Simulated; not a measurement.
Input (PBE0/def2-TZVP):

Input:
```yaml
crystal:
  periodic: [false, false, false]
  atoms:
    - {symbol: N, position_ang: [-0.00000000, -0.00000000, -1.04500128]}
    - {symbol: Si, position_ang: [0.00000000, 0.00000000, 0.52250064]}
basis:
  gaussian:
    orbitals: def2-TZVP
hamiltonian:
  xc: {name: PBE0}
magnetization: {spin_polarized: true, initial_magnetization: 1}
```

Output:

```
Functional definition: PBE0
integrals: 0.01 GiB planned
423 factors; their error is unknown
mean field: 0.17 GiB planned
mean field evaluation 1: about -9343.6884 eV, gradient 5.6e1 eV
mean field evaluation 2: about -9221.4838 eV, gradient 1.1e2 eV
mean field evaluation 4: about -9359.1547 eV, gradient 6.6e0 eV
mean field evaluation 8: about -9359.5037 eV, gradient 1.9e-1 eV
mean field evaluation 16: about -9359.5443 eV, gradient 9.9e-4 eV
mean field -9359.54432087 eV, -343.9569096652 hartree, gradient 4.3e-6 eV, S^2 0.781184; 1 other end points of the search recorded, 0 dependent functions left out
reference -9359.54433948 eV, -343.9569103487 hartree; 11, 10 occupied and 57, 58 virtual orbitals, 423 factors
Total energy: -9359.54433948 eV, -343.9569103487 hartree
```
